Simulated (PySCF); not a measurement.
# How methods differ on the fine-structure interval of Bk⁸⁰⁺

Bk⁸⁰⁺ [Ne] 3s2 3p5 [3p1/2^2 3p3/2^3, M_J = 3/2] → Bk⁸⁰⁺ [Ne] 3s2 3p5 [3p1/2^1 3p3/2^4, M_J = 1/2], as a difference of total energies. Computed with PySCF 2.14 in an uncontracted even-tempered set (17 s from 33 bohr⁻², ratio 2.4; 15 p from 43 bohr⁻², ratio 2.4; 4 d from 150 bohr⁻², ratio 2.6; 4 f from 220 bohr⁻², ratio 2.6), with the two-component X2C-1e Hamiltonian. Correlated levels: 1s2 frozen; the 50 highest virtual spinors dropped. "Screened" scales the spin-orbit matrix elements by Boettger's factors to mimic the two-electron term; Breit and QED terms are absent.

```csv
method,fine-structure interval (cm⁻¹)
GHF (screened spin-orbit),10901000
GMP2 (screened spin-orbit),10900000
GHF (bare spin-orbit),11186000
```
